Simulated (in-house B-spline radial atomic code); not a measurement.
## Rf⁶⁺: [Xe] 4f14 5d9 5f12 6s2 6p6 7p1 (an excited or competing configuration)

Level of theory: Dirac-Hartree-Fock, average of configuration, Fermi nucleus of rms radius 5.95324 fm; calculated with an all-electron radial atomic-structure program (B-spline basis).

Z_r = [3n² - l(l+1)]/(2<r>); Z_e = n√(-2ε); the last column is Slater's effective charge. Values are occupation-weighted means over j. An effective charge above Z reflects the relativistic contraction of the inner shells.

```
shell  electrons   ε (eV)  <r> (bohr)     Z_r     Z_e  Slater
   1s          2  -158170     0.01124  133.40  107.82  103.70
   2s          2   -31329     0.04624  129.76   95.97   99.85
   2p          6   -25537     0.04466  111.95   86.65   99.85
   3s          2    -8380      0.1213  111.28   74.45   92.75
   3p          6  -6771.5      0.1273   98.21   66.93   92.75
   3d         10  -5302.5      0.1188   88.38   59.22   82.85
   4s          2  -2407.9      0.2611   91.92   53.21   76.25
   4p          6    -1870      0.2836   81.10   46.89   76.25
   4d         10  -1320.9      0.2964   70.84   39.41   64.85
   4f         14   -829.1      0.2849   63.18   31.23   53.45
   5s          2  -662.78      0.5279   71.04   34.90   46.35
   5p          6  -482.31      0.5935   61.50   29.77   46.35
   5d          9  -288.95      0.6837   50.46   23.04   33.20
   6s          2  -176.45       1.105   48.87   21.61   16.90
   6p          6  -123.49       1.307   40.54   18.08   16.90
   5f         12  -117.93      0.8597   36.64   14.72   23.15
   7p          1  -51.762       2.756   26.31   13.65    8.20
```

The least bound orbital is 7p3/2 at -49.9 eV, and it is also the most diffuse (<r> = 2.854 bohr). The part-filled 5d shell lies below the filled 6p shell in orbital energy.

Spin-orbit splittings of the orbital energies (j = l + 1/2 above j = l - 1/2 when positive): 2p 7198 eV, 3p 1725 eV, 3d 318.3 eV, 4p 481.6 eV, 4d 83.78 eV, 4f 23.51 eV, 5p 129 eV, 5d 19.55 eV, 6p 27.6 eV, 5f 3.516 eV, 7p 5.586 eV.

For the 1s electron the small component carries 17.1 % of the norm, the zero-frequency Breit interaction raises the level by 794.1 eV, self-energy by 590.1 eV, and vacuum polarisation lowers it by 179.7 eV.

Cost: the run behind this took 1.9 s (wall time) on one thread (processor not recorded).
